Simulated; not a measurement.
Species: neutral chromium. Configuration: [Ar] 3d5 4s1.

All-electron calculation, scalar-relativistic Kohn-Sham, PBE, spin-polarised, spherical densities, point nucleus; open shells are filled with parallel spins first. Program: a radial shooting solver on a logarithmic mesh with Libxc functionals.

Energy parts (eV):
part                      energy
total                 -28591.765
kinetic                28881.795
electron-nucleus      -68251.841
Hartree                12107.958
exchange-correlation   -1329.678

Orbitals (lengths in bohr, moments of r in powers of bohr):
1s up: occ. 1; eigenvalue (eV) -5879.560; <1/r> 23.88
1s down: occ. 1; eigenvalue (eV) -5879.558; <1/r> 23.88
2s up: occ. 1; eigenvalue (eV) -666.4701; <1/r> 5.048
2s down: occ. 1; eigenvalue (eV) -664.8915; <1/r> 5.056
2p up: occ. 3; eigenvalue (eV) -559.8439; <1/r> 4.948
2p down: occ. 3; eigenvalue (eV) -558.6369; <1/r> 4.956
3s up: occ. 1; eigenvalue (eV) -74.7777; <1/r> 1.565
3s down: occ. 1; eigenvalue (eV) -70.3845; <1/r> 1.562
3p up: occ. 3; eigenvalue (eV) -46.2427; <1/r> 1.424
3p down: occ. 3; eigenvalue (eV) -41.8817; <1/r> 1.420
3d up: occ. 5; eigenvalue (eV) -3.7227; <1/r> 0.9755
4s up: occ. 1; eigenvalue (eV) -4.4682; <1/r> 0.3914

The highest occupied level is 3d up at -3.723 eV. Summed over all electrons, <r^2> = 37.51 bohr^2, which gives a Langevin (diamagnetic) susceptibility term of -29.7 x 10^-6 cm^3/mol. The density falls to 0.001 e/bohr^3 at r = 4.40 bohr. Spin moment in Bohr magnetons: 6.

Timing: the calculation behind this took 0.15 s of wall time on one thread (processor not recorded).
